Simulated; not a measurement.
Reaction (substitution at a C–In bond): `C[CH2][InH][CH](C)C` + `[NH2][AlH2]` → `CC[NH][AlH2]` + `C[CH](C)[InH2]`

Computed with an electronic-structure code on PBE0-D4/def2-TZVP structures; ΔE is electronic, products minus reactants. CCSD(T)/CBS is the MP2 limit (def2-TZVPP, def2-QZVPP) plus CCSD(T) − MP2 in def2-TZVPP, frozen cores. This one scheme is used for every species. DFT in def2-TZVPP. def2 core potentials past Kr. For In outer-core shells are correlated without core-valence functions, which leaves a few kJ/mol of doubt a bond. One conformer a species, not always the lowest.

Is it downhill or uphill in electronic energy at CCSD(T)/CBS, and by how much? (An estimate is asked.)

The program gave: Uphill: ΔE = +11.5 kcal/mol.

What do these levels give: BHLYP-D4, ωB97M-V, revPBE, r2SCAN0, CCSD(T)/def2-SVP, HF/def2-QZVPP? (Best estimate.)

The program gave: BHLYP-D4 8.5, ωB97M-V 9.3, revPBE 9.2, r2SCAN0 8.8, CCSD(T)/def2-SVP 5.6, HF/def2-QZVPP 6.2 kcal/mol.

Largest T1 diagnostic among the species: 0.012.

From BLYP to BHLYP (50 % exact exchange), in def2-TZVPP and without D4, ΔE moves by −1.0 kcal/mol. In def2-TZVPP, CCSD(T) changes the Hartree–Fock value by +4.2 kcal/mol (the triples alone add +0.5 kcal/mol) and MP2 changes it by +6.1 kcal/mol.

Wall-clock times of runs on species here (6 to 19 atoms): PBE0-D4/def2-TZVPP single point (4 runs), 1.5 to 7 s each on 2 threads, plus one NVIDIA H100 GPU for one of the runs; PBE0-D4/def2-TZVP vibrational analysis (3 runs), 46 s to 10 min each on 2 threads. They ran on AMD EPYC 7R13 or Arm Neoverse V1 (where recorded). Some hosts and some GPUs were shared with other jobs. The program was a development build.
